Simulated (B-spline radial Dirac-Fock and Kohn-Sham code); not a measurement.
# Magnetic form factor of the 3d shell of Cf⁷⁷⁺

System: Cf⁷⁷⁺, configuration 1s2 2s2 2p6 3s2 3p6 3d3.

Input of the calculation (task.json; shells as n, l, electrons):

```json
{"items": [{
  "Z": 98,
  "q": 77,
  "cfg": [[1, 0, 2], [2, 0, 2], [2, 1, 6], [3, 0, 2], [3, 1, 6], [3, 2, 3]],
  "A": 251,
  "rrms": 5.8435,
  "do": ["scatter"],
  "s": [0.0, 0.09, 0.11, 0.14, 0.17, 0.21, 0.25, 0.31, 0.37, 0.46, 0.55, 0.68, 0.82, 1.0, 1.22, 1.49, 1.81, 2.2, 2.69, 3.27, 3.98, 4.85, 5.91],
  "pz": [0, 0.1, 0.2, 0.3, 0.4, 0.5, 0.6, 0.8, 1.0, 1.2, 1.4, 1.6, 1.8, 2.0, 2.5, 3.0, 4.0, 5.0, 7.0, 10.0, 15.0, 20.0, 30.0, 40.0, 60.0, 100.0],
  "hv_scatter": [2000, 8047.8, 10000, 20000, 30000, 50000, 200000, 500000]
}]}
```

Command: `python xray_run.py task.json out`

Method: relativistic Hartree-Fock (Dirac-Fock) wave functions, averaged over the configuration. Computed with an atomic code on a B-spline grid. ⟨j_K⟩ is the integral of the 3d radial density with the spherical Bessel function j_K(4πsr), s = sin θ/λ.

| s (Å⁻¹) | ⟨j0⟩ | ⟨j2⟩ | ⟨j4⟩ |
| --- | --- | --- | --- |
| 0 | 1.0000 | 0.0000 | 0.0000 |
| 0.09 | 0.9990 | 0.0004 | 0.0000 |
| 0.11 | 0.9985 | 0.0006 | 0.0000 |
| 0.14 | 0.9976 | 0.0009 | 0.0000 |
| 0.17 | 0.9965 | 0.0014 | 0.0000 |
| 0.21 | 0.9947 | 0.0021 | 0.0000 |
| 0.25 | 0.9925 | 0.0030 | 0.0000 |
| 0.31 | 0.9885 | 0.0046 | 0.0000 |
| 0.37 | 0.9837 | 0.0065 | 0.0000 |
| 0.46 | 0.9749 | 0.0100 | 0.0000 |
| 0.55 | 0.9643 | 0.0142 | 0.0001 |
| 0.68 | 0.9460 | 0.0214 | 0.0002 |
| 0.82 | 0.9224 | 0.0305 | 0.0004 |
| 1 | 0.8868 | 0.0441 | 0.0008 |
| 1.22 | 0.8363 | 0.0630 | 0.0018 |
| 1.49 | 0.7658 | 0.0884 | 0.0038 |

Radial moments of the shell: ⟨r²⟩ = 0.01630, ⟨r⁴⟩ = 0.0004430, ⟨r⁶⟩ = 1.808e-05 in powers of bohr.
